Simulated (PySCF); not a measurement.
**A small calculation by hand: chemical shift, span and skew from a shielding tensor**

Al(Me)(OH)2(SH2) (CH7AlO2S), SMILES S.[CH3][Al]([OH])[OH] (of its parts, which are bonded in the computed structure), neutral, multiplicity 1. Atoms are numbered in the order given.

```xyz
12

Al     0.5437     0.4335     0.0812
C      1.7326     0.0118    -1.4029
H      1.9704    -1.0657    -1.4225
H      2.6953     0.5468    -1.3225
H      1.3018     0.2692    -2.3855
O      0.7400    -0.3883     1.6031
H      0.7791     0.1065     2.4272
O     -0.2999     1.9304     0.2476
H     -0.2784     2.6376    -0.4020
S     -1.5071    -1.1803    -0.3364
H     -1.0298    -1.4559     0.9104
H     -2.3101    -0.1970     0.1322
```

Geometry: r2SCAN-D4/def2-SVP. The structure was generated by enumeration; whether it is a known compound was not checked. The values are those of a single conformer.

GIAO shieldings from PBE/pcSseg-1 in PySCF, non-relativistic, no solvent. The symmetric part of the tensor of C2 has the principal values 189.8, 193.0, 196.2 ppm. The same nucleus in TMS has σ = 182.0 ppm at this level (PySCF, at its B3LYP-D3(BJ)/def2-TZVP geometry).

Work out the isotropic shielding, the ¹³C shift against TMS, the span and the skew.


σ(iso) = (σ11 + σ22 + σ33)/3 = 193.0 ppm. δ = σ(ref) − σ(iso) = 182.0 − (193.0) = -11.0 ppm.
Span Ω = σ33 − σ11 = 6.4 ppm. Skew κ = 3(σ(iso) − σ22)/Ω = 0.00. Tumbling in solution averages the tensor to δ; in a static solid the shielding alone would spread this spin-1/2 line over Ω.
